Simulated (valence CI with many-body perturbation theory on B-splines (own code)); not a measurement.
**Ts66+: calculated level list**

Computed by relativistic CI+MBPT: five valence electrons over a frozen Dirac-Fock core [Kr] 4d10, a basis of 7 s, 7 p, 7 d, 7 f, 4 g, 2 h functions for each j, with the one-electron correlation potential Σ1, the two-electron term Σ2, the three-electron term Σ3, Breit, model QED; selected CI, second order for the rest, scaled by the run's own slope (own B-spline code, finite nucleus).

No measured spectrum was set against this ion. As an estimate, large intervals hold to a few tenths of a per cent, small ones and those within an open d or f shell to about a per cent. Among the levels kept, up to 980 cm⁻¹ of a level comes from second order outside the variational space, and about a tenth of that is noise between levels of different J, which matters for small intervals. Only levels of the ground parity were solved; by the run's estimate the other parity begins above the list, which can be wrong where configurations are misplaced. The start configuration was taken from a lighter ion of the sequence.

Levels 46 to 90 of 191, with energies above the lowest level, (4f5/2^5) J=5/2. "Leading %" is the weight of the configuration and term that name the level; weights of strongly mixed levels are sums over their largest components and can fall short. In the jj column 3d3/2^4 stands for four electrons in 3d with j = 3/2. Lifetimes count E1, E2, E3, M1 and M2 decay at the calculated energies, and are blank where another channel may lead or the interval is too uncertain; long ones can be off by a factor of two.

```
No.  Configuration  Term     J  E (cm⁻¹)  Leading %  Lifetime  Second component               Leading jj
 46            4f5   2H°  11/2    990520         40   1.33 μs      25 % 4f5 4H°   4f5/2^3 4f7/2^2 (98 %)
 47            4f5   2I°  13/2    996570         29                27 % 4f5 2K°   4f5/2^3 4f7/2^2 (98 %)
 48            4f5   2G°   9/2    997160         30                22 % 4f5 2H°   4f5/2^3 4f7/2^2 (96 %)
 49            4f5   2F°   7/2    998060         26    690 ns      22 % 4f5 4G°   4f5/2^3 4f7/2^2 (97 %)
 50            4f5   2D°   5/2    998770         36   1.45 μs      24 % 4f5 4F°   4f5/2^3 4f7/2^2 (99 %)
 51            4f5   4P°   1/2   1035300         46    436 ns      39 % 4f5 4D°   4f5/2^3 4f7/2^2 (99 %)
 52            4f5   4F°   3/2   1045400         34    400 ns      26 % 4f5 4D°   4f5/2^3 4f7/2^2 (98 %)
 53            4f5   4I°   9/2   1055000         25    530 ns      17 % 4f5 2H°   4f5/2^3 4f7/2^2 (96 %)
 54            4f5   6P°   7/2   1059700         30    708 ns      21 % 4f5 2G°   4f5/2^3 4f7/2^2 (94 %)
 55            4f5   4I°  13/2   1060200         32    887 ns      22 % 4f5 2I°   4f5/2^3 4f7/2^2 (98 %)
 56            4f5   2L°  17/2   1077400         44                29 % 4f5 4K°   4f5/2^3 4f7/2^2 (98 %)
 57            4f5   2H°  11/2   1087400         34                26 % 4f5 2I°   4f5/2^3 4f7/2^2 (96 %)
 58            4f5   2H°   9/2   1098800         32                27 % 4f5 2G°   4f5/2^3 4f7/2^2 (98 %)
 59            4f5   2K°  15/2   1118000         41                25 % 4f5 4I°   4f5/2^3 4f7/2^2 (96 %)
 60            4f5   2H°  11/2   1129300         37                23 % 4f5 4G°   4f5/2^3 4f7/2^2 (98 %)
 61            4f5   2I°  13/2   1129800         41                35 % 4f5 2K°   4f5/2^3 4f7/2^2 (98 %)
 62            4f5   4F°   9/2   1134500         28   1.25 μs      26 % 4f5 4G°   4f5/2^3 4f7/2^2 (98 %)
 63            4f5   2F°   7/2   1135600         41                24 % 4f5 4F°   4f5/2^3 4f7/2^2 (96 %)
 64            4f5   4D°   5/2   1137900         34    829 ns      21 % 4f5 2F°   4f5/2^3 4f7/2^2 (96 %)
 65            4f5   4F°   5/2   1153500         30   1.30 μs      29 % 4f5 2F°   4f5/2^3 4f7/2^2 (95 %)
 66            4f5   2P°   3/2   1167400         37                24 % 4f5 4D°   4f5/2^3 4f7/2^2 (94 %)
 67            4f5   2P°   1/2   1192900         50                37 % 4f5 4D°   4f5/2^3 4f7/2^2 (92 %)
 68            4f5   2F°   7/2   1205600         36                36 % 4f5 2G°   4f5/2^3 4f7/2^2 (93 %)
 69            4f5   2H°   9/2   1227100         44                30 % 4f5 2G°   4f5/2^3 4f7/2^2 (92 %)
 70            4f5   6H°  11/2   1276500         38    203 ns      30 % 4f5 4I°   4f5/2^2 4f7/2^3 (97 %)
 71            4f5   6H°  15/2   1279600         36    279 ns      24 % 4f5 4M°   4f5/2^2 4f7/2^3 (98 %)
 72            4f5   6H°  13/2   1288100         43    272 ns      17 % 4f5 2K°   4f5/2^2 4f7/2^3 (96 %)
 73            4f5   2D°   3/2   1296500         48                19 % 4f5 2P°   4f5/2^3 4f7/2^2 (86 %)
 74            4f5   6F°   7/2   1303400         30    193 ns      22 % 4f5 4H°   4f5/2^2 4f7/2^3 (97 %)
 75            4f5   4F°   5/2   1303700         32    247 ns      24 % 4f5 4G°   4f5/2^2 4f7/2^3 (86 %)
 76            4f5   6F°   9/2   1308700         24    245 ns      19 % 4f5 4G°   4f5/2^2 4f7/2^3 (96 %)
 77            4f5   4K°  17/2   1309400         44    416 ns      37 % 4f5 4M°   4f5/2^2 4f7/2^3 (99 %)
 78            4f5   4M°  19/2   1313000         65    493 ns      22 % 4f5 2M°   4f5/2^2 4f7/2^3 (99 %)
 79            4f5   2F°   5/2   1317500         47    858 ns      21 % 4f5 4G°   4f5/2^3 4f7/2^2 (70 %)
 80            4f5   4D°   3/2   1323600         32    230 ns      32 % 4f5 6F°   4f5/2^2 4f7/2^3 (96 %)
 81            4f5   4M°  21/2   1330600         50    656 ns      46 % 4f5 2O°   4f5/2^2 4f7/2^3 (99 %)
 82            4f5   4K°  15/2   1332900         53    442 ns      22 % 4f5 4L°   4f5/2^2 4f7/2^3 (99 %)
 83            4f5   4L°  19/2   1336400         48    571 ns      33 % 4f5 2N°  4f5/2^2 4f7/2^3 (100 %)
 84            4f5   4G°   9/2   1337400         27    302 ns      26 % 4f5 4I°   4f5/2^2 4f7/2^3 (97 %)
 85            4f5   4P°   1/2   1340600         69    284 ns      17 % 4f5 4D°   4f5/2^2 4f7/2^3 (99 %)
 86            4f5   6F°  11/2   1349000         34    346 ns      21 % 4f5 2H°   4f5/2^2 4f7/2^3 (94 %)
 87            4f5   2M°  17/2   1354100         40    789 ns      36 % 4f5 2L°   4f5/2^2 4f7/2^3 (99 %)
 88            4f5   4H°  13/2   1355600         37    412 ns      34 % 4f5 2K°   4f5/2^2 4f7/2^3 (98 %)
 89            4f5   4D°   7/2   1359700         42    418 ns      26 % 4f5 4F°   4f5/2^2 4f7/2^3 (96 %)
 90            4f5   2D°   5/2   1361200         20    252 ns      20 % 4f5 4G°   4f5/2^2 4f7/2^3 (94 %)
```

Where two levels of one J and parity lie close, their mixing, g and order are uncertain.

Run time: the calculation behind this took 4.1 min on one thread of Intel Xeon at 2.3 GHz. The host was shared with other jobs, which can slow a run.
